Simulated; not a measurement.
Nd2+, 58 electrons, occupied as [Xe] 4f4.

Calculated with a radial shooting solver on a logarithmic mesh with Libxc functionals: Dirac Kohn-Sham, HCTH/407, spin-unpolarised, spherical densities, point nucleus; open shells fill j = l - 1/2 first.

Energy parts (hartree):
| part | energy |
|---|---|
| total | -9635.0928 |
| kinetic | 10390.4310 |
| electron-nucleus | -23514.0859 |
| Hartree | 3717.4708 |
| exchange-correlation | -228.9086 |

Orbitals (lengths in bohr, moments of r in powers of bohr; r(max) is where P^2 peaks):
orbital,occ.,eigenvalue (hartree),r(max)
1s1/2,2,-1593.625,0.01510
2s1/2,2,-258.3333,0.08567
2p1/2,2,-244.5227,0.06508
2p3/2,4,-225.4105,0.07052
3s1/2,2,-56.46260,0.2439
3p1/2,2,-50.55409,0.2307
3p3/2,4,-46.73222,0.2424
3d3/2,4,-36.43379,0.1938
3d5/2,6,-35.60549,0.1971
4s1/2,2,-11.61961,0.5653
4p1/2,2,-9.38522,0.5726
4p3/2,4,-8.55558,0.5976
4d3/2,4,-4.87822,0.6132
4d5/2,6,-4.73123,0.6213
5s1/2,2,-1.97132,1.320
5p1/2,2,-1.37234,1.446
5p3/2,4,-1.25892,1.518
4f5/2,4,-0.56412,0.6572
4f7/2,0,-0.54871,0.6623
5d3/2,0,-0.50802,2.054
5d5/2,0,-0.49868,2.088
6s1/2,0,-0.49751,3.367
6p1/2,0,-0.36771,3.816
6p3/2,0,-0.35029,3.945

The highest occupied level is 4f5/2 at -15.350 eV. Summed over all electrons, <r^2> = 41.57 bohr^2, which gives a Langevin (diamagnetic) susceptibility term of -32.9 x 10^-6 cm^3/mol. The density falls to 0.001 e/bohr^3 at r = 3.59 bohr. For comparison, the ionisation energy in NIST's Atomic Spectra Database is 22.09 eV (semi-empirical). In exact Kohn-Sham theory the highest level is minus the ionisation energy, but local and semilocal functionals leave it too shallow, through self-interaction and a potential that decays too fast; potentials with the right tail come closer.

Beside tabulated values, note that spin-unpolarised runs miss the spin-polarisation part of the exchange energy of open shells.

Run time: the calculation behind this took 0.15 s of wall time on one thread (processor not recorded).
